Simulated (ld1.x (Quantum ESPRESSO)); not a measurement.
**LDA (PZ) ultrasoft dataset for At, scalar-relativistic all-electron reference.**

Input for ld1.x (Quantum ESPRESSO) 7.5:

```
&input
   title='At', zed=85., rel=1, dft='PZ', iswitch=3,
   config='[Xe] 4f14 5d10 6s2 6p5 6d-2',
   nld=3, rlderiv=2.45, eminld=-3.0, emaxld=5.0, deld=0.02
 /
 &inputp
   pseudotype=3, tm=.true., lloc=2,
   nlcc=.true., new_core_ps=.true., rcore=1.60,
   file_pseudopw='At.UPF', file_wfcaegen='ae.wfc', file_wfcncgen='nc.wfc', file_beta='beta', file_chi='chi', file_wfcusgen='us.wfc'
 /
5
6S  1  0   2.00   0.00  1.45  1.65  0.0
6S  1  0   0.00   0.35  1.45  1.65  0.0
6P  2  1   5.00   0.00  1.85  2.00  0.0
6P  2  1   0.00   4.20  1.85  2.00  0.0
6D  3  2  -2.00  -0.05  2.25  2.25  0.0
 &test
   configts(1)='6s2 6p5'
 /
```

Command:

```bash
ld1.x < At.in > At.out
```

Output (shortened: banner, matrices, multipoles, cross overlaps and the repeated all-electron block are left out):

```
Program LD1 v.7.5
     --------------------------- All-electron run ----------------------------

     At
     scalar relativistic calculation

     atomic number is 85.00
     dft =PZ   lsd =0 sic =0 latt =0  beta=0.20 tr2=1.0E-14
     Exchange-correlation= PZ
                           (   1   1   0   0   0   0   0)
     mesh =1285 r(mesh) = 100.21809 a.u. xmin = -7.00 dx = 0.01250
     1 Ry =  13.60569312 eV, c = 137.03599908

     n l     nl                  e(Ry)          e(Ha)          e(eV)
     1 0     1S 1( 2.00)     -7046.3846     -3523.1923    -95870.9470
     2 0     2S 1( 2.00)     -1277.5264      -638.7632    -17381.6319
     2 1     2P 1( 6.00)     -1086.5994      -543.2997    -14783.9384
     3 0     3S 1( 2.00)      -311.6756      -155.8378     -4240.5624
     3 1     3P 1( 6.00)      -257.5354      -128.7677     -3503.9471
     4 0     4S 1( 2.00)       -73.3487       -36.6743      -997.9593
     4 1     4P 1( 6.00)       -55.6203       -27.8102      -756.7533
     3 2     3D 1(10.00)      -204.8528      -102.4264     -2787.1641
     5 0     5S 1( 2.00)       -13.7244        -6.8622      -186.7305
     5 1     5P 1( 6.00)        -8.5923        -4.2962      -116.9044
     4 2     4D 1(10.00)       -35.9057       -17.9528      -488.5219
     4 3     4F 1(14.00)       -14.3215        -7.1608      -194.8542
     5 2     5D 1(10.00)        -2.9204        -1.4602       -39.7343
     6 0     6S 1( 2.00)        -1.4452        -0.7226       -19.6632
     6 1     6P 1( 5.00)        -0.5038        -0.2519        -6.8543

     final scf error:  4.0E-15 reached in  28 iterations

     Etot =  -45711.929594 Ry,  -22855.964797 Ha, -621942.486114 eV

     Ekin =   52245.884097 Ry,   26122.942049 Ha,  710841.465964 eV
     Encl = -114594.920005 Ry,  -57297.460003 Ha,-1559143.315043 eV
     Eh   =   17435.586955 Ry,    8717.793477 Ha,  237223.245526 eV
     Exc  =    -798.480641 Ry,    -399.240320 Ha,  -10863.882561 eV

     normalization and overlap integrals

     s(1S/1S) =  1.000000  <r> =   0.0153  <r2> =    0.0003  r(max) =   0.0093
     s(2S/2S) =  1.000000  <r> =   0.0643  <r2> =    0.0049  r(max) =   0.0541
     s(2P/2P) =  1.000000  <r> =   0.0588  <r2> =    0.0042  r(max) =   0.0454
     s(3S/3S) =  1.000000  <r> =   0.1660  <r2> =    0.0315  r(max) =   0.1526
     s(3P/3P) =  1.000000  <r> =   0.1686  <r2> =    0.0330  r(max) =   0.1545
     s(4S/4S) =  1.000000  <r> =   0.3634  <r2> =    0.1490  r(max) =   0.3438
     s(4P/4P) =  1.000000  <r> =   0.3887  <r2> =    0.1716  r(max) =   0.3660
     s(3D/3D) =  1.000000  <r> =   0.1529  <r2> =    0.0273  r(max) =   0.1249
     s(5S/5S) =  1.000000  <r> =   0.7878  <r2> =    0.6946  r(max) =   0.7370
     s(5P/5P) =  1.000000  <r> =   0.8947  <r2> =    0.9009  r(max) =   0.8145
     s(4D/4D) =  1.000000  <r> =   0.4066  <r2> =    0.1906  r(max) =   0.3706
     s(4F/4F) =  1.000000  <r> =   0.4178  <r2> =    0.2072  r(max) =   0.3270
     s(5D/5D) =  1.000000  <r> =   1.1235  <r2> =    1.4504  r(max) =   0.9703
     s(6S/6S) =  1.000000  <r> =   1.9474  <r2> =    4.2769  r(max) =   1.7029
     s(6P/6P) =  1.000000  <r> =   2.6292  <r2> =    7.9520  r(max) =   2.1594

     ------------------------ End of All-electron run ------------------------

     --------------------- Generating US pseudopotential ---------------------

      Generating local pot.: lloc=2, matching radius rcloc =   2.2500

      Computing core charge for nlcc:

       r > 1.62 : true rho core
      Core charge pseudized with two Bessel functions
      Integrated core pseudo-charge :  18.07

      Wfc   6S  rcut= 1.466  Using Troullier-Martins method
      Wfc-us  6S rcutus= 1.661  Estimated cut-off energy=    15.85 Ry

      Wfc   6S  rcut= 1.466  Using Troullier-Martins method
      Wfc-us  6S rcutus= 1.661  Estimated cut-off energy=    18.24 Ry

      Wfc   6P  rcut= 1.836  Using Troullier-Martins method
      Wfc-us  6P rcutus= 1.979  Estimated cut-off energy=    18.65 Ry

      Wfc   6P  rcut= 1.836  Using Troullier-Martins method
      Wfc-us  6P rcutus= 1.979  Estimated cut-off energy=    28.11 Ry

     ------------------- End of pseudopotential generation -------------------

     Computing logarithmic derivative in   2.46236
     Computing logarithmic derivative in   2.46236
     Computing the partial wave expansion
     R is outside the sphere for l=    0 j= 0.00
     R is outside the sphere for l=    0 j= 0.00
     R is outside the sphere for l=    1 j= 0.00
     R is outside the sphere for l=    1 j= 0.00
       no projector for channel:   2

     ---------------------- Testing the pseudopotential ----------------------

     At
     scalar relativistic calculation

     atomic number is 85.00   valence charge is  7.00
     dft =PZ   lsd =0 sic =0 latt =0  beta=0.20 tr2=1.0E-14
     mesh =1285 r(mesh) = 100.21809 xmin = -7.00 dx = 0.01250

     n l     nl             e AE (Ry)        e PS (Ry)    De AE-PS (Ry)
     1 0     6S   1( 2.00)       -1.44522       -1.44522        0.00000
     2 1     6P   1( 5.00)       -0.50378       -0.50378        0.00000

     eps = 2.7E-15  iter =  3

     Etot =  -45711.929594 Ry,  -22855.964797 Ha, -621942.486114 eV
     Etotps =   -55.411386 Ry,     -27.705693 Ha,    -753.910319 eV

     Ekin =       5.938826 Ry,       2.969413 Ha,      80.801840 eV
     Encl =     -35.632644 Ry,     -17.816322 Ha,    -484.806825 eV
     Ehrt =      18.156641 Ry,       9.078321 Ha,     247.033687 eV
     Ecxc =     -38.531238 Ry,     -19.265619 Ha,    -524.244200 eV
     (Ecc =     -32.661857 Ry,     -16.330929 Ha,    -444.387204 eV)
     Epseu=      -5.342971 Ry,      -2.671485 Ha,     -72.694821 eV

     ---------------------- End of pseudopotential test ----------------------
```

The ghost test of this file was not conclusive. Its overlap operator is not positive definite in a basis up to 400 Ry (lowest eigenvalue s -1.03, p -0.28), so the file is unfit for use: the generalised eigenproblem breaks down once the basis is large enough, and its test numbers describe a broken file.

Generation and configuration tests took about 2.2 s on one core of a shared server CPU.
